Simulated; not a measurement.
A set of 12 reactions (atomization), with CCSD(T)/CBS values in kJ/mol:

| reaction | ΔE |
| --- | --- |
| `CSCF` → 2 C• + F• + 5 H• + S• | 3246.3 |
| `[SiH3][SiH2][N]1[CH2][AlH]1` → Al• + C• + 8 H• + N• + 2 Si• | 4088.7 |
| `C1CCC(C2CCCCC2)CC1` → 12 C• + 22 H• | 14205.2 |
| `CC(=N)C#N` → 3 C• + 4 H• + 2 N• | 3898.0 |
| `CC1CCCC1` → 6 C• + 12 H• | 7360.1 |
| `C[NH2+][AlH3-]` → Al• + C• + 8 H• + N• | 3475.4 |
| `[F][GeH]([Cl])[I]` → Cl• + F• + Ge• + H• + I• | 1407.0 |
| `C[S][Ge]([S]C)([S]C)[S]C` → 4 C• + Ge• + 12 H• + 4 S• | 7516.6 |
| `F[SiH]([SiH3])P` → F• + 6 H• + P• + 2 Si• | 3036.8 |
| `FC1CC(F)(F)C1(F)F` → 4 C• + 5 F• + 3 H• | 5044.4 |
| `CC(=O)C#N` → 3 C• + 3 H• + N• + O• | 3629.6 |
| `O[Si]1(F)C=N1` → C• + F• + 2 H• + N• + O• + Si• | 2930.7 |

Isolated molecules relaxed with PBE0-D4/def2-TZVP; ΔE leaves out vibrations. CCSD(T)/CBS adds triple-zeta CCSD(T) − MP2 to the extrapolated MP2 energy (def2 sets, frozen cores). Small cases extrapolate CCSD(T) itself. Functionals use def2-TZVPP. B3LYP here is the variant with VWN-RPA as its local correlation; programs differ in this. Open shells (•) are unrestricted, without spin–orbit coupling. Spin–orbit coupling would lower the free atoms: a little for Al, C, Cl, F, O, S, Si; clearly for Ge; strongly for I. Elements past krypton have def2 core potentials. Bonds to Ge, I are less sure, by a few kJ/mol each and by 10 to 20 or more in all where they break to atoms, as the def2 sets lack core-valence functions. Scalar relativity is left out up to krypton. One conformer a species, not always the lowest.

(1) Give the mean, mean absolute and largest difference (level minus CCSD(T)/CBS, kJ/mol) for: r2SCAN-D4, B3LYP-D4, ωB97X-V, ωB97M-V, r2SCAN, B3LYP, HF/def2-TZVPP, MP2/def2-TZVPP, CCSD(T)/def2-TZVPP, HF/def2-QZVPP, MP2/def2-QZVPP, HF/CBS(def2), MP2/CBS(def2), CCSD/CBS(def2). (Estimate.)

The largest T1 diagnostic in the set is 0.018, for Al• (customary mark 0.045).

CCSD(T)/CBS is a level of theory with its own doubt, and the functionals carry their triple-zeta basis error, so these figures describe this set and don't rank the functionals.

Answers

(1) The calculation gave: 
```csv
level,mean,mean absolute,largest
r2SCAN-D4,13.1,18.8,51.8
B3LYP-D4,-5.1,16.3,-46.8
ωB97X-V,21.5,22.5,41.3
ωB97M-V,17.4,22.4,51.2
r2SCAN,4.6,14.3,45.3
B3LYP,-56.7,58.9,-158.7
HF/def2-TZVPP,-1372.5,1372.5,-3477.5
MP2/def2-TZVPP,-41.0,62.1,-106.6
CCSD(T)/def2-TZVPP,-126.1,126.1,-286.8
HF/def2-QZVPP,-1366.9,1366.9,-3468.7
MP2/def2-QZVPP,33.4,55.5,150.9
HF/CBS(def2),-1366.0,1366.0,-3467.1
MP2/CBS(def2),85.3,90.4,207.7
CCSD/CBS(def2),-79.8,79.8,-181.2
```

Wall times of runs on species here (5 to 34 atoms): PBE0-D4/def2-TZVPP single point (12 runs), 2 to 7.6 s each on 2 to 11 threads, plus one NVIDIA H100 GPU for 4 of the runs; wB97X-V/def2-TZVPP single point (12 runs), 5 to 15 s each on 2 to 11 threads, plus one NVIDIA H100 GPU for 4 of the runs; MP2/def2-QZVPP single point (11 runs), 6 to 35 s each on 2 to 11 threads, plus one NVIDIA H100 GPU for 4 of the runs; PBE0-D4/def2-TZVP vibrational analysis (8 runs), 73 s to 3.4 min each on 2 to 4 threads, plus one NVIDIA H100 GPU for 2 of the runs. They ran on various AMD EPYC and Arm Neoverse processors (where recorded). Some hosts and some GPUs were shared, so the times are rough. The program was a development build.
